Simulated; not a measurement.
An input meant for (NMe2)2Ti(OSiH2)2O (C₄H₁₆N₂O₃Si₂Ti) (charge 0, singlet).

```yaml
crystal:
  periodic: [false, false, false]
  atoms:
    - {symbol: Ti, position_ang: [-0.132245, 0.074538, 0.009194]}
    - {symbol: N, position_ang: [0.971276, -1.468390, -0.099203]}
    - {symbol: C, position_ang: [2.408657, -1.561759, -0.223593]}
    - {symbol: C, position_ang: [0.302348, -2.754135, -0.044422]}
    - {symbol: N, position_ang: [1.008338, 1.579496, -0.095151]}
    - {symbol: C, position_ang: [1.569209, 2.210375, 1.082715]}
    - {symbol: C, position_ang: [1.322025, 2.232198, -1.350468]}
    - {symbol: O, position_ang: [-1.415763, 0.030047, -1.313632]}
    - {symbol: Xx, position_ang: [-3.088695, -0.066186, -1.260783]}
    - {symbol: O, position_ang: [-3.586321, -0.065278, 0.344010]}
    - {symbol: Si, position_ang: [-2.789482, -0.069434, 1.823446]}
    - {symbol: O, position_ang: [-1.137466, 0.021845, 1.554239]}
    - {symbol: H, position_ang: [2.866473, -2.110783, 0.636517]}
    - {symbol: H, position_ang: [2.860352, -0.551176, -0.262725]}
    - {symbol: H, position_ang: [2.711929, -2.110249, -1.149893]}
    - {symbol: H, position_ang: [0.640658, -3.364503, 0.828572]}
    - {symbol: H, position_ang: [-0.797370, -2.627127, 0.051225]}
    - {symbol: H, position_ang: [0.484737, -3.359246, -0.966365]}
    - {symbol: H, position_ang: [1.249913, 1.675062, 2.001355]}
    - {symbol: H, position_ang: [1.240493, 3.273386, 1.181957]}
    - {symbol: H, position_ang: [2.686195, 2.210917, 1.058971]}
    - {symbol: H, position_ang: [0.978749, 3.295435, -1.364313]}
    - {symbol: H, position_ang: [2.421256, 2.237622, -1.550152]}
    - {symbol: H, position_ang: [0.826530, 1.710761, -2.196019]}
    - {symbol: H, position_ang: [-3.547893, -1.343600, -1.902254]}
    - {symbol: H, position_ang: [-3.688965, 1.124226, -1.948944]}
    - {symbol: H, position_ang: [-3.121786, -1.345748, 2.540790]}
    - {symbol: H, position_ang: [-3.243183, 1.121714, 2.614954]}
basis:
  gaussian: {orbitals: def2-mTZVP, nuclear_model: gaussian}
hamiltonian: {xc: {name: r2SCAN}}
correlation: {method: rpa}
accuracy: high
scf: {lower_state_search: off}
```

```sh
$ dft run in.yaml --threads 2 --pin off --events-out ev --progress --plain --max-ram 31744MiB --backend cuda --devices 0, --max-vram 18GiB
```

It prints (some lines left out):

```
Error: YAML parse error: error: line 12 column 16: `Xx` is not an element symbol (H … Og, case-exact)
10 |     - {symbol: C, position_ang: [1.322025, 2.232198, -1.350468]}
11 |     - {symbol: O, position_ang: [-1.415763, 0.030047, -1.313632]}
12 |     - {symbol: Xx, position_ang: [-3.088695, -0.066186, -1.260783]}
13 |     - {symbol: O, position_ang: [-3.586321, -0.065278, 0.344010]}
14 |     - {symbol: Si, position_ang: [-2.789482, -0.069434, 1.823446]}
```

In this input an element symbol is wrong. The input was rejected before any iteration.

Timing: the calculation behind this (28 atoms in its input) lasted 0.05 s of wall time on one NVIDIA H100 GPU, with 2 threads of AMD EPYC 7R13. The host and GPU were shared, so the time is rough. The program was a development build.
